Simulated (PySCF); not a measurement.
An unknown is described by computed data only.

Formula: C4H10OS2Si.

- Dipole: 1.28 D [PBE0/pcSseg-1]
- NMR, other nuclei: isotropic shieldings of nuclei other than C and H, by class: 329 (1 O), 318 (1 Si), 623 (2 S) ppm [GIAO PBE0/pcSseg-1]
- Rotational structure: rotational constants A, B, C: 2.309, 0.683, 0.560 GHz [GFN2-xTB]
- 13C NMR: chemical shifts (computed TMS as zero) by class: 68.7 (1 C), 65.2 (1 C), 41.7 (2 C) ppm [GIAO PBE0/pcSseg-1]
- 1H NMR: chemical shifts (computed TMS as zero) by class: 5.63 (1 H), 3.49 (2 H), 3.45 (3 H), 2.88 (2 H), 2.82 (2 H) ppm [GIAO PBE0/pcSseg-1]

Electronic properties: PySCF, gas phase, density fitting. Levels stand in brackets. The structure is a single GFN2-xTB conformer in the gas phase; no vibrational or solvent corrections. NMR values are class means; diastereotopic atoms form classes of their own.

Problem. Give a SMILES that accounts for the data.

Solution. Numbering: `[CH3:1][O:2][CH2:3][SiH:4]1[S:5][CH2:6][CH2:7][S:8]1`. Its formula, C4H10OS2Si, gives 1 degree of unsaturation: 1 ring and 0 π bonds in the structure found. 4 carbons fall into 3 classes; from least to most shielded: chain sp3 carbon bound to oxygen [C3] (68.7 ppm), methoxy carbon [C1] (65.2 ppm), ring sp3 carbon bound to sulfur [C6/C7] (41.7 ppm, 2 C). Hydrogen classes from least to most shielded: 1 H on an SiH silicon, Si4 (5.63 ppm), 2 H on an sp3 carbon bound to oxygen, C3 (3.49 ppm), 3 H on a methoxy carbon, C1 (3.45 ppm, a mean of values up to 0.7 ppm apart in this geometry), 2 H on 2 like atoms (sp3 carbon bound to sulfur), C6/C7 (2.88 ppm), 2 H on 2 like atoms (sp3 carbon bound to sulfur), C6/C7 (2.82 ppm). The other shieldings belong to: 329 ppm, ether oxygen [O2]; 318 ppm, SiH silicon [Si4]; 623 ppm, sulfur bonded to C and Si [S5/S8]. The optimised geometry has point group C1 and is an asymmetric top. Structure: `COC[SiH]1SCCS1`. Computed isomers that give other values at the same levels: `CO[Si@H](S)CC(C)=S` (13C chemical shifts (computed TMS as zero) by class: 270.9 (1 C), 56.3 (1 C), 54.2 (1 C), 48.3 (1 C) ppm). The assignments are read from this structure; whether some other isomer fits the data as well wasn't checked.

Cost: of two timed runs behind this (PBE0/pcSseg-1 NMR shielding; inputs of 18 atoms), the shorter took 39 s of wall time and the longer 53 s, on one thread of Arm Neoverse V1 or Intel Xeon Platinum 8488C. The hosts were shared with other jobs, which can slow a run.
